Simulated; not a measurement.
Am LXXXIX, configuration [He] 2s2 2p3.

Method: non-relativistic Kohn-Sham, LB94 model potential, spin-polarised, spherical densities, point nucleus; open shells are filled with parallel spins first (spin-orbit coupling, left out, can overturn this in heavy ions); relativity is left out, which matters for an element this heavy; computed with a radial shooting solver on a logarithmic mesh with Libxc functionals.

Energy parts (eV):
part                  energy
kinetic            387906.14
electron-nucleus  -786839.18
Hartree             14235.14
(The LB94 potential has no energy functional, so no total or exchange-correlation energy is given.)

Orbitals (lengths in bohr, moments of r in powers of bohr; <r^-3> diverges for s and p1/2):
| orbital | occ. | eigenvalue (eV) | <r^-3> |
|---|---|---|---|
| 1s down | 1 | -118083.8 | - |
| 1s up | 1 | -118059.9 | - |
| 2s up | 1 | -28175.80 | - |
| 2s down | 1 | -28052.20 | - |
| 2p up | 3 | -27842.22 | 33040 |
| 2p down | 0 | -27722.35 | 33110 |
| 3s up | 0 | -12312.49 | - |
| 3s down | 0 | -12276.23 | - |
| 3p up | 0 | -12205.17 | 9527 |
| 3p down | 0 | -12170.93 | 9520 |

The highest occupied level is 2p up at -27842 eV. Spin moment in Bohr magnetons: 3. The spin density at the nucleus is 69.9 e/bohr^3 (1s -65.7, 2s 135.5). The density falls to 0.001 e/bohr^3 at r = 0.25 bohr.

Run time: the calculation behind this took 0.07 s of wall time on one thread (processor not recorded).
